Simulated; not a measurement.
Values are calculated unless marked as measured or tabulated.
Pu30+, 64 electrons, occupied as [Kr] 4d10 4f14 5s2 5p2. Level of theory: scalar-relativistic Kohn-Sham, exchange-only LDA, spin-polarised, spherical densities, point nucleus; open shells are filled with parallel spins first (spin-orbit coupling, left out, can overturn this in heavy ions) (a radial shooting solver on a logarithmic mesh with Libxc functionals).

Normalised radial functions P(r) = r R(r), r in bohr:

| r | 5d up |
|---|---|
| 0.002272 | 0.0003 |
| 0.002603 | 0.0005 |
| 0.002958 | 0.0007 |
| 0.003389 | 0.0009 |
| 0.003852 | 0.0013 |
| 0.004413 | 0.0019 |
| 0.005016 | 0.0026 |
| 0.005747 | 0.0038 |
| 0.006531 | 0.0052 |
| 0.007483 | 0.0074 |
| 0.008505 | 0.0103 |
| 0.009666 | 0.0143 |
| 0.01107 | 0.0200 |
| 0.01259 | 0.0274 |
| 0.01442 | 0.0381 |
| 0.01639 | 0.0516 |
| 0.01878 | 0.0706 |
| 0.02134 | 0.0940 |
| 0.02445 | 0.1261 |
| 0.02779 | 0.1641 |
| 0.03184 | 0.2140 |
| 0.03618 | 0.2702 |
| 0.04146 | 0.3392 |
| 0.04712 | 0.4108 |
| 0.05398 | 0.4893 |
| 0.06135 | 0.5585 |
| 0.07029 | 0.6162 |
| 0.07989 | 0.6429 |
| 0.09153 | 0.6261 |
| 0.104 | 0.5541 |
| 0.1192 | 0.4074 |
| 0.1355 | 0.2025 |
| 0.154 | -0.0553 |
| 0.1764 | -0.3571 |
| 0.2005 | -0.6236 |
| 0.2297 | -0.8296 |
| 0.261 | -0.8976 |
| 0.2991 | -0.7948 |
| 0.3399 | -0.5243 |
| 0.3894 | -0.0838 |
| 0.4426 | 0.4084 |
| 0.5071 | 0.9130 |
| 0.5763 | 1.2728 |
| 0.6603 | 1.4524 |
| 0.7504 | 1.4064 |
| 0.8597 | 1.1692 |
| 0.9771 | 0.8528 |
| 1.119 | 0.5203 |
| 1.272 | 0.2780 |
| 1.458 | 0.1181 |
| 1.657 | 0.0433 |
| 1.898 | 0.0117 |
| 2.157 | 0.0027 |

5d up (empty): eigenvalue -813.26 eV, 2 radial nodes at r = 0.150, 0.398 bohr, <r> = 0.692 bohr, 90 % of the charge inside 0.976 bohr.

Time and hardware: the calculation behind this took 0.27 s of wall time on one thread (processor not recorded).
